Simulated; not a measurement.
`CC(Cl)BS` + `[NH2][Al]([SH])[Cl]` → `CC(Cl)BN` + `[SH][Al]([SH])[Cl]`  (redistribution)

Gas-phase electronic energies from the program, PBE0-D4/def2-TZVP geometries. CCSD(T)/CBS is the MP2 limit (def2-TZVPP, def2-QZVPP) plus CCSD(T) − MP2 in def2-TZVPP, frozen cores. Each species was taken in one conformer, which may not be the lowest.

| species | SCS-MP2/def2-QZVPP energy (Eh) |
| --- | --- |
| `CC(Cl)BS` | -961.94953 |
| `[NH2][Al]([SH])[Cl]` | -1156.11961 |
| `CC(Cl)BN` | -619.51423 |
| `[SH][Al]([SH])[Cl]` | -1498.58067 |

Problem. Work out ΔE.

Solution. ΔE = (-619.51423) + (-1498.58067) − (-961.94953) − (-1156.11961) = -0.02576 Eh = -67.6 kJ/mol. CCSD(T)/CBS gives -68.4 kJ/mol.

Largest T1 diagnostic among the species: 0.012.

In def2-TZVPP, CCSD(T) changes the Hartree–Fock value by +9.7 kJ/mol (the triples alone add +1.3 kJ/mol) and MP2 changes it by +10.7 kJ/mol. The D4 term adds +3.1 kJ/mol with B3LYP and +1.6 kJ/mol with PBE0; it sums over pairs of atoms, weighted by their polarisabilities, and B3LYP, whose exchange is more repulsive, gets the larger term.

B3LYP here is the variant with VWN-RPA as its local correlation; programs differ in this.

Wall times of runs on species here (6 to 12 atoms): PBE0-D4/def2-TZVPP single point (4 runs), 2.6 to 4.2 s each; PBE0-D4/def2-TZVP vibrational analysis (3 runs), 93 s to 2.8 min each. They ran on 2 to 4 threads of Arm Neoverse V1 or Intel Xeon Platinum 8375C (where recorded). Some hosts were shared, and the program was a development build.
